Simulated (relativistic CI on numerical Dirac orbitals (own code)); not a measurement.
# Rn⁴⁷⁺: q coefficients and field-shift factors

Calculated at this level of theory: Dirac-Coulomb-Breit CI, separate exchange-only KLI orbitals for each configuration, derivatives by finite differences, unscaled Slater integrals, QED left out (own radial code, finite nucleus).

CI space (outside the closed core [Ar] 3d10): 4s2 4p6 4d3, 4s2 4p6 4d2 4f, 4s2 4p5 4d4, 4s2 4p6 4d 4f2, 4s 4p6 4d4, 4p6 4d5, 4s2 4p6 4d2 5s, 4s2 4p6 4d 4f 5s. Levels of other configurations are missing.

With x = (α/α₀)² − 1 an excitation energy changes as ω = ω₀ + qx; K = 2q/ω₀ is the relative enhancement. Terms are leading LS components, so labels can repeat. The field-shift factor is F = δν/δ⟨r²⟩ for the transition from the lowest level.

Lowest level 4s2 4p6 4d3 4F_3/2.

```csv
Level,ω₀ (cm⁻¹),q (cm⁻¹),K,F (GHz/fm²)
4s2 4p6 4d3 4F_5/2,297678,339900,2.28,17.7
4s2 4p6 4d3 4P_3/2,320217,336700,2.1,17.1
4s2 4p6 4d3 2G_7/2,341934,342800,2.01,17.9
4s2 4p6 4d3 4P_1/2,342090,338500,1.98,16.5
4s2 4p6 4d3 2H_9/2,343559,336900,1.96,18.6
4s2 4p6 4d3 2D_5/2,434756,351000,1.61,17.8
4s2 4p6 4d3 4F_7/2,631281,676600,2.14,35.3
4s2 4p6 4d3 4F_9/2,653285,680200,2.08,36.2
4s2 4p6 4d3 4P_3/2,666724,680000,2.04,33.9
4s2 4p6 4d3 2P_1/2,679486,680700,2,34.4
4s2 4p6 4d3 4P_5/2,683558,673400,1.97,32.8
4s2 4p6 4d3 2H_11/2,694321,677500,1.95,37.2
4s2 4p6 4d3 2D_5/2,721724,686000,1.9,33.7
4s2 4p6 4d3 2F_7/2,725203,677000,1.87,34.6
4s2 4p6 4d3 2D_3/2,800824,687800,1.72,36.1
4s2 4p6 4d3 2G_9/2,984534,1.02e+06,2.07,53
4s2 4p6 4d3 2P_3/2,1034410,1.017e+06,1.97,51.1
4s2 4p6 4d3 2D_5/2,1074365,1.015e+06,1.89,52.7
4s2 4p5 4d4 4P°_3/2,1652347,108600,0.131,32.3
4s2 4p5 4d4 6D°_5/2,1914474,448200,0.468,49.4
4s2 4p5 4d4 4P°_1/2,1951584,449300,0.46,47
4s2 4p5 4d4 4D°_7/2,1957228,452500,0.462,50.1
4s2 4p5 4d4 2D°_3/2,1960882,440900,0.45,49.4
```

At this charge energies of transitions that change n are usually good to better than 1 %, and those within a shell (Δn = 0) to a few per cent.
